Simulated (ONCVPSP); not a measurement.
LDA (Perdew-Zunger) ONCV dataset for plutonium (Pu), fully relativistic all-electron reference.

* Element: plutonium (Pu)
* Generator: ONCVPSP 4.0.1
* Type: optimised norm-conserving Vanderbilt (ONCV)
* Functional: LDA (Perdew-Zunger)
* Relativity: fully relativistic
* Frozen core: [Xe] 4f14 5d10
* Valence charge: 16
* Reference configuration: 5f6 6s2 6p6 7s1 (charge +1)
* Partial waves: 6s+7s: rc 2.65 bohr, ncon 3, nbas 6, qcut 5.4 1/bohr, 3 projectors, debl 3.5 Ha; 6p: rc 1.95 bohr, ncon 4, nbas 7, qcut 4.1 1/bohr, 1 projector; d scattering state at 0.26 Ha: rc 2.00 bohr, ncon 4, nbas 8, qcut 4.6 1/bohr, 2 projectors, debl 2.6 Ha; 5f: rc 1.80 bohr, ncon 3, nbas 8, qcut 8.9 1/bohr, local
* Local potential: the f channel
* Core correction: Teter function, fcfact 3.5, rcfact 1.35

Open shells are filled in proportion to 2j + 1.

In the d channel the program set the typed energies aside and used 0.050, 2.650 Ha (j = l + 1/2; the other j can differ).

All-electron outer shells of the reference configuration (LDA (Perdew-Zunger), scalar-relativistic, ld1.x):

| shell | level (eV) | outermost node (bohr) | outermost maximum (bohr) |
| --- | --- | --- | --- |
| 6s | -55.53 | 0.75 | 1.29 |
| 6p | -28.82 | 0.85 | 1.56 |
| 7s | -9.23 | 1.68 | 3.30 |
| 5f | -8.34 | 0.42 | 0.99 |

Question: Does the generator finish with these settings?

Answer: Yes, a potential is produced.

Question: Estimate the cutoffs (Ha) at which the residual kinetic energy of the hardest occupied pseudo-wave falls to 1 and 0.1 mHa per electron.

Answer: 33 Ha and 39 Ha.

Question: Does the potential have ghost states?

Answer: Ghosts flagged at negative energy: p3/2 at -37.2 eV, p1/2 at -15.1 eV; GHOST(+) flagged for s at 1.50 eV, d5/2 at 123.9 eV, d3/2 at 131.4 eV. A true bound ghost makes a file unfit for plane-wave use.

Its largest configuration-test error is -53 meV (5f5 6s2 6p6 7s0). 2 of 4 tests not solved or not reliable.

Cost: the ONCVPSP run behind this took 7.2 s of wall time on one thread (processor not recorded).
